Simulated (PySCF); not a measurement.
The PySCF input:
```python
from pyscf import gto, scf, dft

mol = gto.M(
    atom='''
C    -0.00149191    0.04693566   -1.12182869
Cl    0.00086957   -0.02735682    0.65386656
H    -0.03217621    1.09066645   -1.41847283
H     0.90554001   -0.42739850   -1.48323349
H    -0.87919504   -0.47981606   -1.48305307
''',
    basis='cc-pvqz',
    verbose=4,
)

mf = dft.RKS(mol)
mf.xc = 'pbe'
mf = mf.density_fit(auxbasis='def2-universal-jkfit')
mf.kernel()
```

Question: What does this run give for the Mulliken (on the basis functions themselves) charges in atom order, nuclear repulsion energy, dipole moment, HOMO energy?

Answer: 
```
Quantity                                                                                                    Result
------------------------------------------------------------------  ----------------------------------------------
Mulliken (on the basis functions themselves) charges in atom order  C1 -0.33, Cl2 -0.11, H3 0.15, H4 0.15, H5 0.15
nuclear repulsion energy                                                                                51.4949 Eh
dipole moment                                                                                               1.86 D
HOMO energy                                                                                               -7.04 eV
```
